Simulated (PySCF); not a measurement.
Someone meant to run B3LYP/def2-SVP (PySCF) on Y (SMILES [Y]), doublet (core potentials on Y).

PySCF was given this input:
```python
from pyscf import gto, scf, dft

mol = gto.Mole()
mol.atom = '''
    Y     0.000000    0.000000    0.000000
'''
mol.basis = 'def2-svp'
mol.ecp = {'Y': 'def2-svp'}
mol.charge = 0
mol.verbose = 3
mol.build()

mf = dft.UKS(mol)
mf.xc = 'b3lyp'
mf.kernel()
```

It wrote (shortened):

```
Traceback (most recent call last):
  File "input.py", line 11, in <module>
  File "site-packages/pyscf/gto/mole.py", line 2604, in build
  File "site-packages/pyscf/gto/mole.py", line 2392, in nelec
RuntimeError: Electron number 11 and spin 0 are not consistent
Note mol.spin = 2S = Nalpha - Nbeta, not 2S+1
```

Problem. Find the mistake and give the fix.

Solution. spin was left out for an open shell. The run stops with an error: `RuntimeError: Electron number 11 and spin 0 are not consistent`. Mend: spin=1.
```diff
 mol.charge = 0
+mol.spin = 1
 mol.build()
```
The mended run converges to -38.22774 Eh.
